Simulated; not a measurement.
Values are calculated unless marked as measured or tabulated.
Ac LXXXVII, 3 electrons, occupied as [He] 2s1 (the NIST ground configuration).

Level of theory: Dirac Kohn-Sham, PBE, spin-unpolarised, spherical densities, finite nucleus; Fermi nuclear charge, rms radius 5.6697 fm (a radial shooting solver on a logarithmic mesh with Libxc functionals).

Energy parts (hartree):
total: -10037.1728
kinetic: 13197.7871
electron-nucleus: -23345.8375
Hartree: 188.9605
exchange-correlation: -78.0829

Orbitals (lengths in bohr, moments of r in powers of bohr; r(90%) holds 90 % of the orbital's charge):
orbital  occ.  eigenvalue (hartree)  r(90%)      <r^2>  <1/r>      <r>
1s1/2       2             -4380.228  0.0263  0.0002846  116.0  0.01427
2s1/2       1             -1108.591  0.0897   0.003910  30.47  0.05705

The highest occupied level is 2s1/2 at -30166 eV. The density falls to 0.001 e/bohr^3 at r = 0.23 bohr. For comparison, the ionisation energy in NIST's Atomic Spectra Database is 30293.1 eV (theoretical). In exact Kohn-Sham theory the highest level is minus the ionisation energy, but local and semilocal functionals leave it too shallow, through self-interaction and a potential that decays too fast; potentials with the right tail come closer.

Beside tabulated values, note that spin-unpolarised runs miss the spin-polarisation part of the exchange energy of open shells.

Timing: the run behind this took 0.02 s of wall time on one thread (processor not recorded).
